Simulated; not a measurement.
`C[O][Ga]([F])[F]` and `[F][Ga]([F])[F]` differ in one atom or group.

PBE0-D4/def2-TZVP geometries, multiplicity 1. Each molecule was computed in one conformer, which needn't be the lowest.

Scalar relativity is left out up to krypton.

| property | `C[O][Ga]([F])[F]` |
| --- | --- |
| LUMO energy (PBE0/def2-TZVPP) / eV | -1.68 |
| LUMO energy (PBE/def2-TZVPP) / eV | -2.68 |
| HOMO energy (ωB97M-V/def2-TZVPP) / eV | -11.15 |
| zero-point energy (PBE0-D4/def2-TZVP) / kJ/mol | 120.8 |
| HOMO–LUMO gap (PBE0/def2-TZVPP) / eV | 7.07 |
| LUMO energy (B3LYP/def2-TZVPP) / eV | -2.08 |

Problem. What does the change do to each property? (An estimate is asked.)

Solution. The calculation gave: 
```json
{"property": "LUMO energy (PBE0/def2-TZVPP) / eV", "`[F][Ga]([F])[F]`": "-2.34", "shift": "-0.66"}
{"property": "LUMO energy (PBE/def2-TZVPP) / eV", "`[F][Ga]([F])[F]`": "-3.36", "shift": "-0.68"}
{"property": "HOMO energy (ωB97M-V/def2-TZVPP) / eV", "`[F][Ga]([F])[F]`": "-14.31", "shift": "-3.16"}
{"property": "zero-point energy (PBE0-D4/def2-TZVP) / kJ/mol", "`[F][Ga]([F])[F]`": "16.5", "shift": "-104.3"}
{"property": "HOMO–LUMO gap (PBE0/def2-TZVPP) / eV", "`[F][Ga]([F])[F]`": "9.43", "shift": "2.36"}
{"property": "LUMO energy (B3LYP/def2-TZVPP) / eV", "`[F][Ga]([F])[F]`": "-2.78", "shift": "-0.70"}
```

With PBE0 the HOMO falls by 3.03 eV and the LUMO falls by 0.66 eV, so the gap widens by about 2.37 eV. PBE moves the HOMO by -2.49 eV and ωB97M-V by -3.16 eV. The zero-point energy changes by -104.3 kJ/mol with -12 modes.

B3LYP here is the variant with VWN-RPA as its local correlation; programs differ in this.

Positive LUMOs are unbound, so they and the gaps depend on the basis.

Wall-clock times of runs on species here (4 to 8 atoms): PBE0-D4/def2-TZVPP single point (2 runs), 0.7 to 7 s each; B97M-V/def2-TZVPP single point (2 runs), 2.2 to 15 s each; wB97M-V/def2-TZVPP single point (2 runs), 2.8 to 22 s each; PBE0-D4/def2-TZVP relaxation (2 runs), 4.5 s to 2 min each; PBE0-D4/def2-TZVP vibrational analysis (2 runs), 17 s to 5.2 min each. They ran on 4 threads of Arm Neoverse V2 (where recorded). Some hosts were shared, so the times are rough. The program was a development build.
